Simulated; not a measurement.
Species: Cf I. Configuration: [Rn] 5f10 7s2 (the NIST ground configuration).

All-electron calculation, scalar-relativistic Kohn-Sham, r2SCAN, spin-polarised, spherical densities, finite nucleus; open shells are filled with parallel spins first (spin-orbit coupling, left out, can overturn this in heavy ions); meta-GGA in the generalised Kohn-Sham scheme; Fermi nuclear charge, rms radius 5.84 fm (estimated from 0.836 A^(1/3) + 0.57 fm); hard spherical wall at 3.5 bohr. Program: a radial shooting solver on a logarithmic mesh with Libxc functionals.

Energy parts (hartree):
part                       energy
total                 -32915.2575
kinetic                39800.8114
electron-nucleus      -84375.9090
Hartree                12190.7402
exchange-correlation    -530.9001

Orbitals (lengths in bohr, moments of r in powers of bohr; <r^-3> diverges for s and p1/2; r(max) is where P^2 peaks):
| orbital | occ. | eigenvalue (hartree) | <r^-3> | <r^2> | r(max) |
|---|---|---|---|---|---|
| 1s down | 1 | -4983.892 | - | 0.0002180 | 0.007210 |
| 1s up | 1 | -4983.892 | - | 0.0002180 | 0.007210 |
| 2s down | 1 | -956.2077 | - | 0.003226 | 0.04368 |
| 2s up | 1 | -956.2076 | - | 0.003226 | 0.04368 |
| 2p up | 3 | -775.5015 | 62490 | 0.002992 | 0.03806 |
| 2p down | 3 | -775.5013 | 62490 | 0.002992 | 0.03806 |
| 3s up | 1 | -246.4797 | - | 0.02067 | 0.1241 |
| 3s down | 1 | -246.4532 | - | 0.02067 | 0.1241 |
| 3p up | 3 | -196.9002 | 15570 | 0.02277 | 0.1285 |
| 3p down | 3 | -196.8721 | 15570 | 0.02277 | 0.1285 |
| 3d up | 5 | -157.8500 | 1622 | 0.01910 | 0.1055 |
| 3d down | 5 | -157.8285 | 1622 | 0.01910 | 0.1055 |
| 4s up | 1 | -65.01426 | - | 0.09406 | 0.2757 |
| 4s down | 1 | -65.00234 | - | 0.09409 | 0.2757 |
| 4p up | 3 | -48.81199 | 4237 | 0.1116 | 0.2975 |
| 4p down | 3 | -48.80494 | 4234 | 0.1116 | 0.2975 |
| 4d up | 5 | -33.86624 | 407.8 | 0.1210 | 0.3001 |
| 4d down | 5 | -33.85707 | 407.5 | 0.1210 | 0.3002 |
| 4f up | 7 | -18.58834 | 93.25 | 0.1160 | 0.2581 |
| 4f down | 7 | -18.56711 | 93.21 | 0.1159 | 0.2582 |
| 5s up | 1 | -14.49744 | - | 0.3918 | 0.5653 |
| 5s down | 1 | -14.42564 | - | 0.3900 | 0.5644 |
| 5p up | 3 | -9.38482 | 1053 | 0.5026 | 0.6308 |
| 5p down | 3 | -9.28471 | 1062 | 0.5003 | 0.6295 |
| 5d up | 5 | -4.33049 | 84.93 | 0.6840 | 0.7047 |
| 5d down | 5 | -4.21105 | 85.66 | 0.6823 | 0.7030 |
| 6s up | 1 | -1.73684 | - | 1.936 | 1.194 |
| 6s down | 1 | -1.64274 | - | 1.974 | 1.199 |
| 6p up | 3 | -0.55582 | 158.3 | 2.921 | 1.455 |
| 6p down | 3 | -0.49352 | 150.9 | 2.992 | 1.469 |
| 5f up | 7 | 0.23813 | 9.645 | 1.615 | 0.8737 |
| 5f down | 3 | 0.34677 | 9.380 | 1.690 | 0.8756 |
| 6d up | 0 | 0.53125 | 9.719 | 4.332 | 1.975 |
| 6d down | 0 | 0.56706 | 9.354 | 4.393 | 2.001 |
| 7s up | 1 | 0.72338 | - | 5.291 | 2.426 |
| 7s down | 1 | 0.75146 | - | 5.295 | 2.437 |
| 7p up | 0 | 1.41262 | 138.4 | 5.302 | 2.604 |
| 7p down | 0 | 1.45278 | 140.7 | 5.261 | 2.611 |
| 6f up | 0 | 1.67487 | 3.987 | 5.173 | 2.466 |
| 6f down | 0 | 1.71778 | 4.242 | 5.128 | 2.475 |

The highest occupied level is 7s down at 20.448 eV. The configuration is held as typed, so some empty levels lie below it. Spin moment in Bohr magnetons: 4. Summed over all electrons, <r^2> = 63.31 bohr^2, which gives a Langevin (diamagnetic) susceptibility term of -50.1 x 10^-6 cm^3/mol. The spin density at the nucleus is -29.89 e/bohr^3 (1s 0.02, 2s -1.45, 3s -26.06, 4s 33.65, 5s -99.76, 6s 77.89, 7s -14.17). The electron density at the nucleus is 1.149e+07 e/bohr^3 (large components only).

The run behind this took 0.38 s of wall time on one thread (processor not recorded).
